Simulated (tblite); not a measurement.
C7H12OSi2.
Numbering: `[CH3:1][O:2][SiH2:3][SiH2:4][c:5]1[cH:6][cH:7][cH:8][cH:9][cH:10]1` (hydrogens: H11, H12, H13 on C1; H14, H15 on Si3; H16, H17 on Si4; H18 on C6; H19 on C7; H20 on C8; H21 on C9; H22 on C10)

The geometry is computed with GFN2-xTB (gas phase).

(1) Give the optimised bond lengths and angles.

## Answers

(1) 
| bond | length (pm) | order |
| --- | --- | --- |
| C1–O2 | 139.3 | single |
| O2–Si3 | 162.6 | single |
| Si3–Si4 | 229.9 | single |
| Si4–C5 | 188.7 | single |
| C5–C6, C5–C10 | 139.1 | aromatic |
| C6–C7, C9–C10 | 138.3 | aromatic |
| C7–C8, C8–C9 | 138.5 | aromatic |
| C1–H11, C1–H12, C1–H13 | 109.2 | single |
| Si3–H14, Si3–H15 | 147.5 | single |
| Si4–H16, Si4–H17 | 147.3 | single |
| C6–H18, C10–H22 | 108.1 | single |
| C7–H19, C9–H21 | 108.1 | single |
| C8–H20 | 108.0 | single |

Bonds in one row agree within 1 pm and their mean is given. Orders are formal, as drawn. A selection of angles:
| angle | degrees |
| --- | --- |
| C1–O2–Si3 | 128.4 |
| O2–Si3–Si4 | 99.9 |
| Si3–Si4–C5 | 107.8 |
| Si4–C5–C6 | 121.1 |
| C6–C5–C10 | 117.8 |
| C5–C6–C7 | 121.4 |
| C6–C7–C8 | 119.9 |
| C7–C8–C9 | 119.6 |

Torsions: C1–O2–Si3–Si4 180° (antiperiplanar); O2–Si3–Si4–C5 180° (antiperiplanar); Si3–Si4–C5–C6 -89° (synclinal).

Si4 (SiH2 silicon) is distorted tetrahedral (angles from 105.4° to 115.2°). The 6-membered ring C5–C6–C7–C8–C9–C10 has internal angles of 117.8° to 121.4° (sum 720°, against 720° for a flat polygon); it is planar, 0.00 Å rms from its mean plane, widest ring torsion 0°. Si3 (oxygen-bound silicon) is distorted tetrahedral (angles from 99.9° to 117.0°).

Point group: Cs (tolerance 0.08 Å). Its lowest GFN2-xTB frequency is 11i cm⁻¹, too small to tell a flat minimum from a shallow saddle. One conformer, not necessarily the lowest. 3 starts were optimised and ended at 0.00, 0.40 and 0.72 kcal/mol (GFN2-xTB); the lowest of these is shown.

Wall times with 22 atoms in the input: GFN2-xTB geometry optimisation, 1.4 s; GFN2-xTB harmonic vibrations run, 2.1 s. They ran on one thread of Arm Neoverse N1. The times give a sense of scale, and aren't a controlled comparison. The hosts were shared with other jobs, which can slow a run.
